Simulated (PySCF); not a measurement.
Partners of BeF2

Gas-phase complexes of BeF2, each in one structure from a short search with a few starts, optimised by PBE0-D3(BJ)/def2-SVPD or PBE0-D3(BJ)/def2-TZVPD; other ways of binding may lie lower. Energies in kcal/mol, wB97M-D3(BJ)/def2-TZVPD, counterpoise-corrected (PySCF): interaction is complex less parts frozen as they stand in it, binding adds what it costs to deform them. Contacts are written partner···BeF2; electrostatic, Pauli and orbital are terms of the uncorrected same energy, whose rest is dispersion or correlation.

Frequency runs check only 2 of the 7 structures; these show no clear imaginary mode.

(1) Order these partners of BeF2 by binding energy, strongest first: hydrogen sulfide, bromide, ethylene, dinitrogen, carbon monoxide, phosphine, methylamine.

## Answers

(1) bromide (-41.4), methylamine (-31.2), hydrogen sulfide (-10.5), phosphine (-9.7), ethylene (-8.9), carbon monoxide (-6.0), dinitrogen (-2.6).
```
         partner  contact  distance (Å)  binding  interaction  electrostatic  Pauli  orbital
         bromide  Br···Be          2.17    -41.4        -61.1          -62.1   40.8    -39.2
     methylamine   N···Be          1.75    -31.2        -43.3          -64.5   56.2    -34.0
hydrogen sulfide   S···Be          2.27    -10.5        -17.0          -26.4   30.7    -20.4
       phosphine   P···Be          2.30     -9.7        -18.0          -26.9   32.3    -22.5
        ethylene   C···Be          2.30     -8.9        -14.9          -20.9   24.1    -17.1
 carbon monoxide   C···Be          1.99     -6.0        -11.4          -22.2   30.1    -19.0
      dinitrogen   N···Be          2.01     -2.6         -6.0          -13.7   20.6    -12.7
```

Time and hardware: 9 timed runs behind this (inputs of 4 to 10 atoms) took 13 s to 13 min of wall time each (median 41 s), on one thread of various AMD EPYC, Arm Neoverse and Intel Xeon processors. The hosts were shared with other jobs, which can slow a run.
